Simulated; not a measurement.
Bi I, 83 electrons, occupied as [Hg] 6p3 (the NIST ground configuration).

Method: scalar-relativistic Kohn-Sham, LDA (Slater exchange, Perdew-Wang correlation), spin-polarised, spherical densities, finite nucleus; open shells are filled with parallel spins first (spin-orbit coupling, left out, can overturn this in heavy ions); Fermi nuclear charge, rms radius 5.5211 fm; computed with a radial shooting solver on a logarithmic mesh with Libxc functionals.

Energy parts (hartree):
part                       energy
total                 -21512.8753
kinetic                24375.4190
electron-nucleus      -53767.1908
Hartree                 8262.0257
exchange-correlation    -383.1292

Orbitals (lengths in bohr, moments of r in powers of bohr; r(max) is where P^2 peaks):
| orbital | occ. | eigenvalue (hartree) | <1/r> | <r> | <r^4> | r(max) |
|---|---|---|---|---|---|---|
| 1s up | 1 | -3327.522 | 103.1 | 0.01581 | 3.337e-07 | 0.009671 |
| 1s down | 1 | -3327.520 | 103.1 | 0.01581 | 3.337e-07 | 0.009671 |
| 2s up | 1 | -597.9694 | 24.24 | 0.06653 | 0.00004790 | 0.05624 |
| 2s down | 1 | -597.9688 | 24.24 | 0.06653 | 0.00004790 | 0.05624 |
| 2p up | 3 | -511.9627 | 21.22 | 0.06056 | 0.00004001 | 0.04692 |
| 2p down | 3 | -511.9617 | 21.22 | 0.06056 | 0.00004001 | 0.04692 |
| 3s up | 1 | -144.3283 | 8.980 | 0.1718 | 0.001716 | 0.1586 |
| 3s down | 1 | -144.3275 | 8.980 | 0.1718 | 0.001716 | 0.1586 |
| 3p up | 3 | -119.7436 | 8.106 | 0.1738 | 0.001922 | 0.1589 |
| 3p down | 3 | -119.7427 | 8.106 | 0.1738 | 0.001922 | 0.1589 |
| 3d up | 5 | -94.94408 | 7.602 | 0.1575 | 0.001475 | 0.1294 |
| 3d down | 5 | -94.94326 | 7.602 | 0.1575 | 0.001475 | 0.1294 |
| 4s up | 1 | -33.09018 | 3.877 | 0.3774 | 0.03718 | 0.3560 |
| 4s down | 1 | -33.08887 | 3.877 | 0.3774 | 0.03717 | 0.3560 |
| 4p up | 3 | -25.02843 | 3.479 | 0.4029 | 0.05005 | 0.3761 |
| 4p down | 3 | -25.02699 | 3.479 | 0.4029 | 0.05004 | 0.3761 |
| 4d up | 5 | -15.79211 | 3.130 | 0.4227 | 0.06669 | 0.3816 |
| 4d down | 5 | -15.79052 | 3.131 | 0.4227 | 0.06668 | 0.3816 |
| 5s up | 1 | -5.79627 | 1.649 | 0.8303 | 0.8558 | 0.7699 |
| 5s down | 1 | -5.79266 | 1.649 | 0.8302 | 0.8547 | 0.7699 |
| 4f up | 7 | -5.61422 | 2.745 | 0.4411 | 0.1041 | 0.3415 |
| 4f down | 7 | -5.61246 | 2.745 | 0.4410 | 0.1040 | 0.3415 |
| 5p up | 3 | -3.52122 | 1.412 | 0.9479 | 1.523 | 0.8593 |
| 5p down | 3 | -3.51696 | 1.413 | 0.9472 | 1.513 | 0.8593 |
| 5d up | 5 | -0.99761 | 1.061 | 1.241 | 5.451 | 1.034 |
| 5d down | 5 | -0.98573 | 1.067 | 1.231 | 5.191 | 1.033 |
| 6s up | 1 | -0.55710 | 0.5887 | 2.177 | 44.58 | 1.876 |
| 6s down | 1 | -0.50874 | 0.5974 | 2.155 | 43.48 | 1.854 |
| 6p up | 3 | -0.19355 | 0.4205 | 3.009 | 183.7 | 2.454 |
| 6p down | 0 | -0.13922 | 0.4125 | 3.110 | 233.0 | 2.437 |

The highest occupied level is 6p up at -5.267 eV. The density falls to 0.001 e/bohr^3 at r = 4.75 bohr. The electron density at the nucleus is 3.2e+06 e/bohr^3 (large components only). The spin density at the nucleus is -14.64 e/bohr^3 (1s -0.69, 2s 0.21, 3s 0.15, 4s -0.06, 5s -0.01, 6s -14.24).

The run behind this took 0.38 s of wall time on one thread of Arm Neoverse N1. The host was shared with other jobs, which can slow a run.
